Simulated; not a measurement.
All-electron atom: neutral thorium in [Rn] 6d2 7s2.

Calculated with a radial shooting solver on a logarithmic mesh with Libxc functionals: Dirac Kohn-Sham, PBEsol, spin-unpolarised, spherical densities, finite nucleus; open shells fill j = l - 1/2 first; Fermi nuclear charge, rms radius 5.7848 fm.

Energy parts (eV):
| part | energy |
|---|---|
| total | -721524.43 |
| kinetic | 872405.69 |
| electron-nucleus | -1851788.74 |
| Hartree | 270176.03 |
| exchange-correlation | -12317.41 |

Orbitals (lengths in bohr, moments of r in powers of bohr; <r^-3> diverges for s and p1/2; r(max) is where P^2 peaks):
orbital  occ.  eigenvalue (eV)  <r^-3>   <1/r>      <r>    r(max)
1s1/2       2        -109628.5       -   117.8  0.01411  0.008456
2s1/2       2        -20308.86       -   29.65  0.05849   0.05022
2p1/2       2        -19588.93       -   29.63  0.04747   0.03602
2p3/2       4        -16158.16   32610   22.21  0.05742   0.04470
3s1/2       2        -5088.662       -   10.81   0.1522    0.1416
3p1/2       2        -4757.246       -   10.73   0.1431    0.1312
3p3/2       4        -3971.590    8010   8.774   0.1610    0.1485
3d3/2       4        -3435.005    1422   8.678   0.1390    0.1144
3d5/2       6        -3273.691    1108   8.274   0.1444    0.1190
4s1/2       2        -1278.359       -   4.631   0.3317    0.3156
4p1/2       2        -1129.334       -   4.524   0.3304    0.3117
4p3/2       4        -926.7564    2085   3.849   0.3665    0.3456
4d3/2       4        -686.1262   345.2   3.667   0.3644    0.3338
4d5/2       6        -648.6418   261.9   3.525   0.3754    0.3437
4f5/2       6        -332.9213   63.48   3.248   0.3677    0.2941
4f7/2       8        -323.3645   59.58   3.195   0.3732    0.2984
5s1/2       2        -281.2128       -   2.036   0.6983    0.6610
5p1/2       2        -224.3104       -   1.925   0.7287    0.6818
5p3/2       4        -177.7929   476.9   1.678   0.8079    0.7538
5d3/2       4         -94.1881   64.13   1.453   0.9138    0.8217
5d5/2       6         -87.3431   48.05   1.401   0.9422    0.8458
6s1/2       2         -45.3632       -  0.8638    1.538     1.415
6p1/2       2         -28.9509       -  0.7647    1.721     1.546
6p3/2       4         -21.1096   77.72  0.6630    1.949     1.734
6d3/2       2          -3.2839   4.981  0.4210    3.076     2.383
6d5/2       0          -2.7721   3.501  0.3977    3.254     2.496
7s1/2       2          -4.3596       -  0.3089    4.074     3.537

The highest occupied level is 6d3/2 at -3.284 eV. Summed over all electrons, <r^2> = 109.3 bohr^2, which gives a Langevin (diamagnetic) susceptibility term of -86.6 x 10^-6 cm^3/mol. The density falls to 0.001 e/bohr^3 at r = 5.45 bohr.

Time and hardware: the run behind this needed 0.21 s on one thread (processor not recorded).
